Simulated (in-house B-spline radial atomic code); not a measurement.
Radial electron density of the rutherfordium ion Rf⁺, [Rn] 5f14 6d1 7s2. Computed with a B-spline radial code for spherical atoms: scalar-relativistic (X2C) M06-L, spin-polarised, spherical fractional occupations, Fermi nucleus of rms radius 5.95324 fm.

One-electron X2C: radii and densities carry no picture-change correction, so inner-shell <1/r> comes out high (for 1s by about 2 % at Z = 33, 5 % at 54, 10 % at 75, 30 % at 118) and <r> low.

Columns: r (bohr), 4πr²n(r) (electrons per bohr), bar.

```
0.000192    14.35 ###
0.000243    18.77 ####
0.000306    24.11 #####
0.000387    30.77 ######
0.000488    38.79 ########
0.000616    48.52 ##########
0.000777    60.08 ############
0.000981    73.69 ###############
 0.00124    89.33 ###################
 0.00156    106.3 ######################
 0.00197    124.5 ##########################
 0.00249    142.7 ##############################
 0.00314    158.7 #################################
 0.00396    170.6 ###################################
   0.005    175.8 ####################################
 0.00631    172.7 ####################################
 0.00797    161.7 ##################################
  0.0101    146.5 ##############################
  0.0127    135.8 ############################
   0.016    138.3 #############################
  0.0202      159 #################################
  0.0255    190.6 ########################################
  0.0322    212.2 ############################################
  0.0406      205 ###########################################
  0.0513    177.1 #####################################
  0.0647    166.5 ###################################
  0.0817    191.5 ########################################
   0.103      209 ###########################################
    0.13      176 ####################################
   0.164    137.7 #############################
   0.207    149.1 ###############################
   0.261    154.7 ################################
    0.33    105.4 ######################
   0.416    63.05 #############
   0.526    59.38 ############
   0.663    54.84 ###########
   0.837    38.18 ########
    1.06    23.95 #####
    1.33    14.51 ###
    1.68    7.347 ##
    2.12    3.341 #
    2.68    1.706 
    3.38    0.941 
    4.27   0.4148 
    5.39  0.08422 
     6.8  0.01068 
    8.58 0.0006706 
    10.8 5.052e-05
```

On this grid the curve has 4 maxima, near 0.005, 0.0322, 0.103, 0.261 bohr.

The 6d up radial function P(r) = rR(r), positive near the nucleus:

| r (bohr) | P |
| --- | --- |
| 0.005 | 0.0009532 |
| 0.00797 | 0.003011 |
| 0.0127 | 0.009133 |
| 0.0202 | 0.02554 |
| 0.0322 | 0.06235 |
| 0.0513 | 0.1185 |
| 0.0817 | 0.1368 |
| 0.13 | 0.005407 |
| 0.207 | -0.1861 |
| 0.33 | -0.02619 |
| 0.526 | 0.2907 |
| 0.837 | 0.002335 |
| 1.33 | -0.5427 |
| 2.12 | -0.6739 |
| 3.38 | -0.4327 |
| 5.39 | -0.1279 |
| 8.58 | -0.01412 |

The calculation behind this took 2.4 s of wall time on one thread (processor not recorded).
